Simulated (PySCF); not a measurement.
Spectra and structures to be paired. Theory: PySCF, TDDFT B3LYP/def2-SVPD, vertical, gas phase, core orbitals frozen in the response. Geometries: GFN2-xTB; one conformer of each isolated species. Triplets are in the Tamm–Dancoff approximation.

A. `Fc1cccn1[SiH3]`
B. `COC[SiH2][SiH2]N`
C. `[SiH3]P1CCSCC1`
D. `CCCCC#P`
E. `O=C(Cl)[C@@H](F)CF`

Lowest singlet levels (six at most, fewer where fewer were computed) with oscillator strengths:

1. 5.30 eV (f 0.001); 5.47 eV (f 0.015); 5.67 eV (f 0.000); 5.80 eV (f 0.017); 5.85 eV (f 0.089); 5.90 eV (f 0.007); T1 4.93 eV
2. 5.02 eV (f 0.000); 5.63 eV (f 0.000); 5.95 eV (f 0.015); 5.97 eV (f 0.008); 6.16 eV (f 0.002); 6.28 eV (f 0.074); T1 4.25 eV
3. 5.42 eV (f 0.004); 6.09 eV (f 0.005); 6.40 eV (f 0.005); 6.60 eV (f 0.013); 6.76 eV (f 0.046); 6.81 eV (f 0.032); T1 5.14 eV
4. 4.81 eV (f 0.001); 6.00 eV (f 0.001); 6.54 eV (f 0.023); 6.89 eV (f 0.021); 7.34 eV (f 0.024); 7.90 eV (f 0.113); T1 4.28 eV
5. 4.39 eV (f 0.000); 4.66 eV (f 0.001); 4.66 eV (f 0.000); 6.74 eV (f 0.018); 6.76 eV (f 0.168); 7.04 eV (f 0.189); T1 3.38 eV

Question: Which spectrum belongs to which structure?

Answer: 1 = C, 2 = A, 3 = B, 4 = E, 5 = D.
- A: S1 at 5.02 eV, HOMO→LUMO (99%); Löwdin shares by element: HOMO carbon 79% (atoms not listed hold the other 21%); LUMO silicon 43%, hydrogen 36% or more (atoms not listed hold the other 21%); HOMO -6.01 and LUMO -0.15 eV; point group Cs, 2 of its 6 listed states under f = 0.0005.
- B: S1 at 5.42 eV, HOMO→LUMO (98%); Löwdin shares by element: HOMO nitrogen 56%, hydrogen 15% or more, silicon 14% or more; LUMO silicon 44%, nitrogen 8%, hydrogen 8% or more (atoms not listed hold the other 39%); HOMO -6.93 and LUMO -0.47 eV.
- C: S1 at 5.30 eV, HOMO→LUMO+2 (78%), HOMO→LUMO+1 (17%); Löwdin shares by element: HOMO sulfur 69%, carbon 16% or more; LUMO silicon 27%, phosphorus 20%, hydrogen 15% or more (atoms not listed hold the other 39%); HOMO -6.21 and LUMO -0.01 eV; point group Cs, 1 of its 6 listed states under f = 0.0005.
- D: S1 at 4.39 eV, HOMO→LUMO (44%), HOMO-1→LUMO+1 (25%), HOMO-1→LUMO (16%); Löwdin shares by element: HOMO carbon 50% or more, phosphorus 41%; LUMO phosphorus 51%, carbon 40% or more; HOMO -7.11 and LUMO -1.12 eV.
- E: S1 at 4.81 eV, HOMO→LUMO (98%); S1 has the pattern of n→π* at C=O; HOMO -8.76 and LUMO -2.21 eV.
B and C have S1 within 0.12 eV of each other; their strongest listed levels stand at 6.76 eV (f 0.046) and 5.85 eV (f 0.089).

Time and hardware: 5 timed runs behind this (TDDFT B3LYP/def2-SVPD; inputs of 10 to 18 atoms) needed 21 s to 1.9 min of wall time each (median 29 s), on one thread of Arm Neoverse V1 (where recorded). Some hosts were shared, so the times are rough.
